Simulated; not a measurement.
Results of a calculation; reference values are marked as such.
Mean radius of the outermost occupied orbital (bohr) across the periodic table, ions of charge +2 in their NIST ground configurations, period by period with the f blocks last; some elements are not shown. Level of theory: scalar-relativistic Kohn-Sham, PBE, spin-polarised, spherical densities, finite nucleus; open shells are filled with parallel spins first (spin-orbit coupling, left out, can overturn this in heavy ions); Fermi nuclear charge, rms radius of each element as measured or else 0.836 A^(1/3) + 0.57 fm (a radial shooting solver on a logarithmic mesh with Libxc functionals).

Be 0.417(1s)  B 1.62(2s)  C 1.36(2s)  N 1.18(2s)  O 1.04(2s)  F 0.937(2s)  Ne 0.838(2s)
Mg 0.695(2s)  Al 2.19(3s)  Si 1.95(3s)  P 1.96(3p)  S 1.75(3p)  Cl 1.59(3p)  Ar 1.48(3p)
K 1.36(3p)  Ca 1.26(3p)  Sc 1.57(3d)  Ti 1.42(3d)  V 1.31(3d)  Cr 1.21(3d)  Mn 1.13(3d)  Fe 1.12(3d)  Co 1.04(3d)  Ni 0.982(3d)  Cu 0.928(3d)  Zn 0.880(3d)  Ga 2.07(4s)  Ge 1.94(4s)  As 2.14(4p)  Se 1.98(4p)  Br 1.84(4p)  Kr 1.75(4p)
Rb 1.64(4p)  Sr 1.55(4p)  Zr 2.00(4d)  Nb 1.84(4d)  Mo 1.71(4d)  Tc 1.60(4d)  Ru 1.54(4d)  Rh 1.46(4d)  Pd 1.38(4d)  Ag 1.31(4d)  Cd 1.25(4d)  In 2.34(5s)  Sn 2.22(5s)  Sb 2.49(5p)  Te 2.33(5p)  I 2.20(5p)  Xe 2.10(5p)
Cs 1.99(5p)  Ba 1.89(5p)  Lu 3.05(6s)  Hf 2.10(5d)  Ta 1.97(5d)  W 1.86(5d)  Re 1.77(5d)  Os 1.72(5d)  Ir 1.63(5d)  Pt 1.56(5d)  Au 1.50(5d)  Hg 1.44(5d)  Tl 2.27(6s)  Pb 2.18(6s)  Bi 2.62(6p)  Po 2.47(6p)  At 2.34(6p)  Rn 2.25(6p)
Fr 2.15(6p)  Ra 2.06(6p)  Lr 2.98(7s)  Rf 2.83(7s)  Db 2.73(7s)  Sg 2.63(7s)  Bh 2.54(7s)  Hs 2.46(7s)
La 2.58(5d)  Ce 1.80(5p)  Pr 1.76(5p)  Nd 1.73(5p)  Pm 1.70(5p)  Sm 1.67(5p)  Eu 1.64(5p)  Gd 2.33(5d)  Tb 1.58(5p)  Dy 1.55(5p)  Ho 1.52(5p)  Er 1.49(5p)  Tm 1.46(5p)  Yb 1.44(5p)
Ac 3.69(7s)  Th 2.85(6d)  Pa 2.78(6d)  U 1.85(6p)  Np 1.82(6p)  Pu 1.78(6p)  Am 1.76(6p)  Cm 1.72(6p)  Bk 1.69(6p)  Cf 1.66(6p)  Es 1.63(6p)  Fm 1.60(6p)  Md 1.58(6p)  No 1.55(6p)

Cost: 103 timed runs behind this took 0.05 to 2.7 s of wall time each (median 0.22 s), on one thread (processor not recorded).
